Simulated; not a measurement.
A set of 12 reactions (group exchange), with CCSD(T)/CBS values in kJ/mol:

```tsv
reaction	ΔE
`B1CO[SiH2]1` + `C=CC(F)F` → `F[SiH]1BCO1` + `C=CCF`	-197.8
`[F][AlH][CH2]S` + `[SiH3][SiH3]` → `[SiH3][SiH2]CS` + `[F][AlH2]`	5.0
`CB(N)S` + `[GaH3]` → `C[B](N)[GaH2]` + H₂S	78.2
`S[SiH2][SeH]` + `CSBS` → `SB[SiH2][SeH]` + `CSS`	173.2
`[OH][Al]([SiH3])[SnH3]` + `COC(C)=N` → `CO[C](=N)[SnH3]` + `[CH3][Al]([OH])[SiH3]`	61.3
`O[SiH](O)Br` + CH₃NH₂ → `NC[SiH](O)Br` + H₂O	112.6
`C=N[SiH2]Br` + `C=C` → `C=C[SiH2]Br` + `C=N`	32.7
`O=C[C]1=[N][AlH]1` + `N[SiH](O)O` → `N[Si](O)(O)C=O` + `[CH]1=[N][AlH]1`	18.1
`OPN[SiH3]` + SiH₄ → `OP[SiH3]` + `N[SiH3]`	23.1
`CC(=O)[Te][SiH3]` + `CCNC` → `CC[Te][SiH3]` + `CNC(C)=O`	-77.2
`O[SiH2][SiH2][SiH2]Cl` + `O=CCO` → `O=CC(O)[SiH2]O` + `[SiH3][SiH2]Cl`	-2.7
`C[Si]1([SeH])CO1` + `C=C=C` → `C[SiH]1CO1` + `C=C=C[SeH]`	120.3
```

Program: an electronic-structure code. Geometries: PBE0-D4/def2-TZVP. ΔE: electronic, gas phase. CBS: MP2 limit from def2 TZ/QZ plus the TZ coupled-cluster correction, frozen cores. This one scheme is used for every species. DFT in def2-TZVPP. B3LYP here is the variant with VWN-RPA as its local correlation; programs differ in this. def2 core potentials past Kr. For Br, Ga, Se, Sn, Te outer-core shells are correlated without core-valence functions, which leaves a few kJ/mol of doubt a bond. Scalar relativity is left out up to krypton. Each species was taken in one conformer, which may not be the lowest.

**Question.** Give the mean, mean absolute and largest difference (level minus CCSD(T)/CBS, kJ/mol) for: PBE-D4, PBE0-D4, B3LYP-D4, B2PLYP, PBE, r2SCAN, PBE0, B3LYP, HF/def2-TZVPP, CCSD(T)/def2-TZVPP, HF/def2-QZVPP, SCS-MP2/def2-QZVPP, HF/CBS(def2), CCSD/CBS(def2). (Estimate.)

**Answer.** The program gave:
| level | mean | mean absolute | largest |
| --- | --- | --- | --- |
| PBE-D4 | -0.6 | 6.6 | 18.4 |
| PBE0-D4 | 1.0 | 5.1 | 13.7 |
| B3LYP-D4 | 0.4 | 2.9 | 7.2 |
| B2PLYP | 1.7 | 3.6 | 9.6 |
| PBE | 0.2 | 6.5 | 18.3 |
| r2SCAN | 2.3 | 3.6 | 10.0 |
| PBE0 | 1.7 | 5.5 | 13.6 |
| B3LYP | 1.6 | 4.3 | 11.2 |
| HF/def2-TZVPP | 6.9 | 9.9 | 27.6 |
| CCSD(T)/def2-TZVPP | 0.6 | 2.5 | 6.1 |
| HF/def2-QZVPP | 6.8 | 9.8 | 28.7 |
| SCS-MP2/def2-QZVPP | 1.1 | 4.5 | 6.9 |
| HF/CBS(def2) | 6.8 | 9.8 | 28.9 |
| CCSD/CBS(def2) | 0.5 | 1.4 | 3.8 |

The largest T1 diagnostic in the set is 0.019, for `[CH]1=[N][AlH]1` (customary mark 0.02).

CCSD(T)/CBS is a level of theory with its own doubt, and the functionals carry their triple-zeta basis error, so these figures describe this set and don't rank the functionals.

Wall times of runs on species here (3 to 13 atoms): PBE-D4/def2-TZVPP single point (48 runs), 0.2 to 14 s each on 2 to 4 threads; B3LYP-D4/def2-TZVPP single point (48 runs), 0.25 to 23 s each on 2 to 4 threads; PBE0-D4/def2-TZVP relaxation (48 runs), 0.6 s to 3.1 min each on 2 to 4 threads, plus one NVIDIA H100 GPU for one of the runs; PBE0-D4/def2-TZVP vibrational analysis (38 runs), 0.8 s to 5.3 min each on 2 to 4 threads. They ran on various AMD EPYC, Arm Neoverse and Intel Xeon processors (where recorded). Some hosts and some GPUs were shared, so the times are rough. The program was a development build.
